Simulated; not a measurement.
Be(iPr)2 (C6H14Be). The state is a singlet with charge 0. Geometry PBE-D4/def2-SVP, basis def2-TZVP.

| atom | x (Å) | y (Å) | z (Å) |
| --- | --- | --- | --- |
| Be1 | -0.0052 | -0.0028 | 0.0035 |
| C2 | 0.5415 | 0.2154 | 1.5969 |
| C3 | 1.9027 | 0.9393 | 1.6676 |
| C4 | 0.5697 | -1.0972 | 2.4079 |
| C5 | -0.5461 | -0.2186 | -1.5923 |
| C6 | -0.5609 | 1.0949 | -2.4024 |
| C7 | -1.9102 | -0.9354 | -1.6751 |
| H8 | -0.2151 | 0.8856 | 2.0778 |
| H9 | 1.8908 | 1.9233 | 1.1525 |
| H10 | 2.7141 | 0.3383 | 1.2018 |
| H11 | 2.2169 | 1.1279 | 2.7202 |
| H12 | 0.8747 | -0.9235 | 3.4657 |
| H13 | -0.4184 | -1.6038 | 2.4354 |
| H14 | 1.2973 | -1.8258 | 1.9881 |
| H15 | 0.2109 | -0.8921 | -2.0680 |
| H16 | 0.4295 | 1.5974 | -2.4201 |
| H17 | -1.2894 | 1.8262 | -1.9890 |
| H18 | -0.8565 | 0.9232 | -3.4632 |
| H19 | -2.2162 | -1.1214 | -2.7305 |
| H20 | -1.9076 | -1.9200 | -1.1610 |
| H21 | -2.7225 | -0.3307 | -1.2157 |

| run | HOMO (eV) | LUMO (eV) |
| --- | --- | --- |
| A | -7.13 | 0.37 |
| B | -5.73 | -0.69 |
| C | -8.39 | 0.70 |
| D | -6.98 | 0.09 |
| E | -10.06 | 1.82 |
| F | -5.95 | -0.27 |

Another isomer (singlet) lies 0.58 eV lower at PBE0-D4/def2-TZVP; other spin states weren't run for this one.

**Question.** The runs used CAM-B3LYP, HF, PBE, PBE0, r2SCAN, r2SCAN0. Estimate which is which.

**Answer.** A r2SCAN0 (25 % exact exchange); B PBE (0 % exact exchange); C CAM-B3LYP (range-separated); D PBE0 (25 % exact exchange); E HF (100 % exact exchange); F r2SCAN (0 % exact exchange). Exact exchange lowers occupied and raises empty levels; among semilocal functionals meta-GGAs tend to open the gap a little, and such runs are hard to tell apart. The gap grows from 5.03 eV (PBE) to 11.87 eV (HF).

Timing: 6 timed runs behind this (inputs of 21 atoms) needed 1.6 to 3.3 s of wall time each (median 2.8 s), on 4 threads of Intel Xeon 6975P-C. Of these: PBE-D4/def2-TZVP single point, 2.2 s; PBE0-D4/def2-TZVP single point, 2.8 s. Launch command: `dft run in.yaml --threads 4 --pin off --events-out ev --progress --plain --max-ram 4787MiB`. Each time covers all that its run computed. The hosts were shared, so the times are rough. The program was a development build.
